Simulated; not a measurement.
Consider the ligand exchange at the Si–N bond: `NCN[SiH2]N` + `O[SiH2][SiH3]` → `N[SiH2]O[SiH2][SiH3]` + `NCN`.

Calculated with an electronic-structure code (gas phase, PBE0-D4/def2-TZVP geometries, no zero-point term in ΔE). CCSD(T)/CBS is the MP2 limit (def2-TZVPP, def2-QZVPP) plus CCSD(T) − MP2 in def2-TZVPP, frozen cores. Functionals use def2-TZVPP. Each species was taken in one conformer, which may not be the lowest.

(1) Is it downhill or uphill in electronic energy at CCSD(T)/CBS, and by how much? (Estimate.)

(2) What do these levels give: PBE-D4, PBE0-D4, B2PLYP, PBE0, HF/def2-TZVPP, MP2/def2-TZVPP, CCSD/def2-TZVPP, CCSD(T)/def2-TZVPP, MP2/def2-QZVPP, SCS-MP2/def2-QZVPP, MP2/CBS(def2), CCSD/CBS(def2)? (Best estimate.)

Largest T1 diagnostic among the species: 0.012.

Results:

(1) Computed: Downhill: ΔE = -68.8 kJ/mol.

(2) The program gave: PBE-D4 -62.4, PBE0-D4 -66.2, B2PLYP -68.0, PBE0 -62.6, HF/def2-TZVPP -77.6, MP2/def2-TZVPP -67.8, CCSD/def2-TZVPP -70.4, CCSD(T)/def2-TZVPP -69.2, MP2/def2-QZVPP -67.8, SCS-MP2/def2-QZVPP -69.7, MP2/CBS(def2) -67.4, CCSD/CBS(def2) -70.0 kJ/mol.

The D4 term adds −6.2 kJ/mol with B3LYP and −3.6 kJ/mol with PBE0; it sums over pairs of atoms, weighted by their polarisabilities, and B3LYP, whose exchange is more repulsive, gets the larger term. From PBE to PBE0 (25 % exact exchange), in def2-TZVPP and without D4, ΔE moves by −4.0 kJ/mol.

B3LYP here is the variant with VWN-RPA as its local correlation; programs differ in this.

Wall times of runs on species here (9 to 14 atoms): PBE-D4/def2-TZVPP single point (4 runs), 1.9 to 2.7 s each on 2 to 4 threads, plus one NVIDIA H100 GPU for one of the runs; PBE0-D4/def2-TZVP vibrational analysis (2 runs), 65 to 80 s each on 2 threads. They ran on various AMD EPYC and Arm Neoverse processors. The hosts and some GPUs were shared, and the program was a development build.
